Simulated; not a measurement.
Species: Mn3+. Configuration: [Ne] 3s2 3p5 3d4 4s1 (not the ground configuration).

Method: scalar-relativistic Kohn-Sham, r2SCAN, spin-polarised, spherical densities, finite nucleus; open shells are filled with parallel spins first; meta-GGA in the generalised Kohn-Sham scheme; Fermi nuclear charge, rms radius 3.7057 fm; computed with a radial shooting solver on a logarithmic mesh with Libxc functionals.

Energy parts (hartree):
| part | energy |
|---|---|
| total | -1154.44409 |
| kinetic | 1167.36266 |
| electron-nucleus | -2719.72640 |
| Hartree | 448.90600 |
| exchange-correlation | -50.98636 |

Orbitals (lengths in bohr, moments of r in powers of bohr):
orbital  occ.  eigenvalue (hartree)       <r^4>      <r>
1s up       1             -238.9789  0.00006421  0.06091
1s down     1             -238.9513  0.00006418  0.06091
2s up       1             -29.48259     0.01485   0.2790
2s down     1             -29.36627     0.01462   0.2783
2p up       3             -25.20145     0.01154   0.2471
2p down     3             -25.09488     0.01133   0.2463
3s up       1              -5.03838      0.9936   0.8305
3s down     1              -4.70053       1.043   0.8396
3p up       3              -3.81865       1.308   0.8686
3p down     2              -3.48436       1.386   0.8800
3d up       4              -1.91254       2.826   0.9697
3d down     0              -1.58362       3.319   0.9973
4s up       1              -1.25881       44.93    2.221
4p up       0              -0.97257       69.73    2.471
4d up       0              -0.55439       180.4    3.074

The highest occupied level is 4s up at -34.254 eV. The configuration is held as typed, so some empty levels lie below it. The electron density at the nucleus is 1.326e+04 e/bohr^3 (large components only). Summed over all electrons, <r^2> = 16.88 bohr^2, which gives a Langevin (diamagnetic) susceptibility term of -13.4 x 10^-6 cm^3/mol.

The calculation behind this needed 0.13 s of wall time on one thread (processor not recorded).
